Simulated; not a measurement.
BF-, multiplicity 2 (lowest of 2S+1 = 2, 4 at CCSD(T)/def2-TZVPP on PBE0 minima; our sources give no spin for the ground state, which may be another), most abundant isotopes (11.0093 and 18.9984 u). Constants from fifth-degree fits in 1/R to seven points on the lowest solution found; no spin–orbit coupling, no relativity up to Kr; ω_e x_e and α_e move by some per cent with the fit.

Frozen-core correlation. The basis sets have no diffuse functions, which anions need: they can hold the extra electron on the molecule even where it isn't bound, so these constants describe BF- as confined by the basis, not a proven stable anion.

The values were computed with an electronic-structure code (Gaussian orbitals). Values without a source in brackets are computed.

| level | r_e (Å) | ω_e (cm⁻¹) | ω_e x_e (cm⁻¹) | α_e (cm⁻¹) |
|---|---|---|---|---|
| PBE/def2-TZVPP | 1.3733 | 996.6 | 12.5 | 0.0222 |
| CCSD(T)/def2-QZVPP | 1.3548 | 1027.1 | 12.7 | 0.0226 |

**Question.** Derive the rotational constants, the centrifugal constant, the fundamental, the zero-point energy and the force constant.

**Answer.** 
μ = 6.97018 u.
- PBE/def2-TZVPP: B_e = 16.8576/(μ r_e²) = 1.2824 cm⁻¹; B₀ = B_e − α_e/2 = 1.2713 cm⁻¹; D = 4B_e³/ω_e² = 8.49e-06 cm⁻¹; fundamental ω_e − 2ω_e x_e = 972 cm⁻¹; zero-point energy ω_e/2 − ω_e x_e/4 = 495 cm⁻¹; k = μ(2πcω_e)² = 408 N/m
- CCSD(T)/def2-QZVPP: B_e = 16.8576/(μ r_e²) = 1.3177 cm⁻¹; B₀ = B_e − α_e/2 = 1.3064 cm⁻¹; D = 4B_e³/ω_e² = 8.67e-06 cm⁻¹; fundamental ω_e − 2ω_e x_e = 1002 cm⁻¹; zero-point energy ω_e/2 − ω_e x_e/4 = 510 cm⁻¹; k = μ(2πcω_e)² = 433 N/m

The program is a first-principles code.
